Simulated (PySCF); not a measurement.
C₅H₈NO₂ (doublet state).
Structure used (GFN2-xTB), in Å, numbered top down from 1:
```xyz
16
C5H8NO2 angstrom
C      2.4306   -0.7363   -0.2912
N      1.0539   -0.3207   -0.3744
C      0.5260    0.6518    0.3888
O      1.1326    1.2691    1.2358
C     -0.9669    0.8737    0.1150
C     -1.5620    0.1694   -1.0563
O     -2.4136   -0.6235   -0.2999
C     -1.8940   -0.0683    0.9111
H      2.9681   -0.4938   -1.2104
H      2.8857   -0.2015    0.5411
H      2.4942   -1.8110   -0.1121
H      0.4440   -0.7389   -1.0697
H     -1.1797    1.9396    0.2352
H     -1.8503    0.4989   -2.0366
H     -1.3965   -0.8216    1.5253
H     -2.6798    0.4221    1.4869
```

The hyperfine couplings belong to this conformer and change with its torsions.

Identity: `CNC(=O)[C@H]1[CH]OC1` [radical].

Theory: UKS B3LYP, pcH-1 on C H N O, non-relativistic, mean-field spin-orbit, GIAO (PySCF 2.14.0). Isolated species at its GFN2-xTB geometry (one conformer only). Couplings are sensitive to structure, and on GFN2-xTB geometries they can be far from those on DFT ones. No stability test was run, so a lower SCF solution isn't excluded.

(1) What is the g tensor, term by term?

(2) Average each term over the three axes. Which is largest in size?

(3) At 9.411 GHz, how far is the centre of the isotropic spectrum from where a free electron (g = 2.002319) resonates?

(4) What are the electron Larmor frequencies g μB B/h along the three axes at 1200 mT?

(5) In a frozen sample, at which fields do the three g values resonate at 9.5, 34, 94 and 263 GHz (hyperfine left aside), and which band first spreads them over more than twice a line width of 0.5 mT?

Answers

(1) 
```json
{"Δg (ppm)": "relativistic mass correction", "1": "-206", "2": "-206", "3": "-206"}
{"Δg (ppm)": "gauge correction", "1": "1", "2": "66", "3": "49"}
{"Δg (ppm)": "orbital Zeeman/spin–orbit", "1": "-87", "2": "1658", "3": "2861"}
{"Δg (ppm)": "total", "1": "-292", "2": "1519", "3": "2704"}
```

So g = 2.00203, 2.00384, 2.00502 and g_iso = 2.00363; the tensor is rhombic: the two nearest values differ by 40 % of g3 − g1. Axes: g3 points within 15° of the C6–H14 bond.

(2) The orbital-Zeeman/spin–orbit term 1478, the mass correction -206 and the gauge correction 39 ppm, for a total of 1311 ppm. The orbital-Zeeman/spin–orbit term is the largest in size. The mass correction is the same along every axis, so the anisotropy comes from the other two: their spans along these axes are 66 (gauge) and 2948 ppm (orbital Zeeman/spin–orbit).

(3) B = hν/(g μB) with μB/h = 13.99624 MHz/mT gives 335.81 mT for the free electron and 335.59 mT at g_iso, 0.22 mT lower.

(4) 33.6250, 33.6555, 33.6754 GHz for g1, g2 and g3, a range of 50.3 MHz.

(5) 
| band | GHz | B(g3) mT | B(g2) mT | B(g1) mT | spread mT |
| --- | --- | --- | --- | --- | --- |
| X | 9.5 | 338.53 | 338.73 | 339.03 | 0.51 |
| Q | 34.0 | 1211.57 | 1212.28 | 1213.38 | 1.81 |
| W | 94.0 | 3349.63 | 3351.61 | 3354.64 | 5.01 |
| J | 263.0 | 9371.84 | 9377.38 | 9385.86 | 14.02 |

The spread grows in proportion to the frequency. Q band is the first where it exceeds 1.0 mT.

The largest Mulliken spin populations are on C6 (+0.80) and O7 (+0.17). The angles at C6 add up to 348.3°, so it is slightly pyramidal.

The HOMO–LUMO gaps are 5.70 eV among the α and 5.30 eV among the β orbitals.

The PySCF run behind this (16 atoms in its input) took 77 s on one thread of Arm Neoverse V2, with a peak memory of 0.97 GiB. The host was shared, so the time is rough.
